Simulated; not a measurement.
The numbers below are computed, except where a source is named.
Fm LIV, 47 electrons, occupied as [Kr] 4d10 4f1. Level of theory: non-relativistic Kohn-Sham, TPSS, spin-polarised, spherical densities, point nucleus; open shells are filled with parallel spins first (spin-orbit coupling, left out, can overturn this in heavy ions); meta-GGA in the generalised Kohn-Sham scheme; relativity is left out, which matters for an element this heavy (a radial shooting solver on a logarithmic mesh with Libxc functionals).

Unscreened Slater integrals over Kohn-Sham orbitals (eV). They are taken over the spin-up orbitals.

integral,value
"F0(4f,4f)",94.666
"F2(4f,4f)",51.306
"F4(4f,4f)",33.796
"F6(4f,4f)",24.834
"F0(4f,4d)",88.332
"F2(4f,4d)",43.763
"F4(4f,4d)",28.285
"G1(4f,4d)",42.139
"G3(4f,4d)",29.892
"G5(4f,4d)",22.218
"F0(4f,4p)",86.018
"F2(4f,4p)",42.322
"G2(4f,4p)",30.068
"G4(4f,4p)",22.826
"F0(4f,4s)",85.256
"G3(4f,4s)",24.914
"F0(4d,4d)",84.743
"F2(4d,4d)",43.308
"F4(4d,4d)",29.554
"F0(4d,4p)",82.726
"F2(4d,4p)",42.291
"G1(4d,4p)",50.833
"G3(4d,4p)",33.035
"F0(4d,4s)",82.017
"G2(4d,4s)",38.482
"F0(4p,4p)",81.168
"F2(4p,4p)",42.397
"F0(4p,4s)",80.518
"G1(4p,4s)",54.049
"F0(4s,4s)",79.947

Derived for the open shells (J is the average intra-shell exchange parameter used in DFT+U). 4f: F4/F2 = 0.659, F6/F2 = 0.484, J = (286 F2 + 195 F4 + 250 F6)/6435 = 4.269 eV.

Time and hardware: the calculation behind this needed 0.17 s of wall time on one thread (processor not recorded).
